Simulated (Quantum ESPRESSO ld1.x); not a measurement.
Results of a calculation; reference values are marked as such.
Task: Coherent X-ray form factor from a spherical all-electron density. Code: ld1.x of Quantum ESPRESSO 7.5. Model: scalar-relativistic Kohn-Sham, LDA (Slater exchange, VWN5 correlation), spin-polarised, spherical densities, point nucleus.

| sin(theta)/lambda (1/angstrom) | f0 (electrons) |
|---|---|
| 0.05 | 93.372 |
| 0.1 | 89.542 |
| 0.15 | 84.978 |
| 0.2 | 80.269 |
| 0.25 | 75.632 |
| 0.3 | 71.231 |
| 0.4 | 63.493 |
| 0.5 | 57.141 |
| 0.6 | 51.828 |
| 0.8 | 43.327 |
| 1 | 36.867 |
| 1.25 | 30.634 |
| 1.5 | 25.638 |
| 2 | 18.527 |

The species is in the configuration that NIST lists as its ground one. Which atom or ion scatters so?

Result: Neutral americium, [Rn] 5f7 7s2. Extrapolating in s^2 from the first two rows gives f0(0) = 94.6, near the electron count 95; among species with that count, the fall with angle is slower the higher Z, and the table is that of Z = 95; from so few rows the species is fixed only to a neighbour or two.

Cost: the calculation behind this needed 1.2 s of wall time on one thread (processor not recorded).
